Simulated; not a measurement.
Values are calculated unless marked as measured or tabulated.
The gold ion Au+, configuration [Xe] 4f14 5d9 6p1 (not the ground configuration).

Code: a radial shooting solver on a logarithmic mesh with Libxc functionals. Model: Dirac Kohn-Sham, exchange-only B88, spin-unpolarised, spherical densities, finite nucleus; open shells are shared between the two j in proportion to 2j + 1; Fermi nuclear charge, rms radius 5.4371 fm.

Energy parts (hartree):
part                   energy
total             -19039.8680
kinetic            21863.7143
electron-nucleus  -47914.4773
Hartree             7372.5848
exchange            -361.6898

Orbitals (lengths in bohr, moments of r in powers of bohr):
| orbital | occ. | eigenvalue (hartree) | <r^2> |
|---|---|---|---|
| 1s1/2 | 2 | -2963.092 | 0.0003934 |
| 2s1/2 | 2 | -522.8056 | 0.005939 |
| 2p1/2 | 2 | -501.5404 | 0.004201 |
| 2p3/2 | 4 | -434.0685 | 0.005389 |
| 3s1/2 | 2 | -123.7251 | 0.03857 |
| 3p1/2 | 2 | -114.1233 | 0.03516 |
| 3p3/2 | 4 | -99.23521 | 0.04158 |
| 3d3/2 | 4 | -83.22548 | 0.03189 |
| 3d5/2 | 6 | -80.02509 | 0.03364 |
| 4s1/2 | 2 | -27.19989 | 0.1872 |
| 4p1/2 | 2 | -23.09793 | 0.1909 |
| 4p3/2 | 4 | -19.52637 | 0.2236 |
| 4d3/2 | 4 | -12.79909 | 0.2363 |
| 4d5/2 | 6 | -12.13399 | 0.2479 |
| 5s1/2 | 2 | -4.42657 | 0.9637 |
| 4f5/2 | 6 | -3.50664 | 0.2974 |
| 4f7/2 | 8 | -3.36654 | 0.3059 |
| 5p1/2 | 2 | -3.09291 | 1.133 |
| 5p3/2 | 4 | -2.48196 | 1.366 |
| 5d3/2 | 3.6 | -0.70804 | 2.619 |
| 5d5/2 | 5.4 | -0.64668 | 2.845 |
| 6p1/2 | 0.333333 | -0.31445 | 12.00 |
| 6p3/2 | 0.666667 | -0.27147 | 14.84 |

The highest occupied level is 6p3/2 at -7.387 eV. Summed over all electrons, <r^2> = 57.34 bohr^2, which gives a Langevin (diamagnetic) susceptibility term of -45.4 x 10^-6 cm^3/mol. The electron density at the nucleus is 2.144e+06 e/bohr^3.

Time and hardware: the calculation behind this needed 0.24 s of wall time on one thread (processor not recorded).
